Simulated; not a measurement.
Reaction (substitution at a C–C bond): `C[CH](S)[SbH2]` + `NB(F)[SiH2]Cl` → `CNB(F)[SiH2]Cl` + `S[CH2][SbH2]`

Calculated with an electronic-structure code (gas phase, PBE0-D4/def2-TZVP geometries, no zero-point term in ΔE). CBS: MP2 limit from def2 TZ/QZ plus the TZ coupled-cluster correction, frozen cores. Functionals use def2-TZVPP. B3LYP here is the variant with VWN-RPA as its local correlation; programs differ in this. Elements past krypton have def2 core potentials. For Sb outer-core shells are correlated without core-valence functions, which leaves a few kJ/mol of doubt a bond. One conformer a species, not always the lowest.

(1) Is it downhill or uphill in electronic energy at CCSD(T)/CBS, and by how much? (Estimate.)

(2) What do these levels give: PBE-D4, PBE0, B3LYP, MP2/def2-QZVPP, SCS-MP2/def2-QZVPP, MP2/CBS(def2)? (Estimate.)

Largest T1 diagnostic among the species: 0.013.

Results:

(1) The calculation gave: Uphill: ΔE = +0.36 eV.

(2) The calculation gave: PBE-D4 0.32, PBE0 0.29, B3LYP 0.25, MP2/def2-QZVPP 0.41, SCS-MP2/def2-QZVPP 0.36, MP2/CBS(def2) 0.42 eV.

In def2-TZVPP, CCSD(T) changes the Hartree–Fock value by +0.12 eV (the triples alone add +0.02 eV) and MP2 changes it by +0.18 eV. The D4 term adds +0.06 eV with B3LYP and +0.03 eV with PBE0; it sums over pairs of atoms, weighted by their polarisabilities, and B3LYP, whose exchange is more repulsive, gets the larger term.

Wall times of runs on species here (8 to 12 atoms): PBE-D4/def2-TZVPP single point (4 runs), 2.2 to 3 s each on 2 to 4 threads, plus one NVIDIA H100 GPU for one of the runs; PBE0-D4/def2-TZVP vibrational analysis, 2.1 min on 2 threads. They ran on various AMD EPYC and Arm Neoverse processors. The hosts and some GPUs were shared, so the times are rough. The program was a development build.
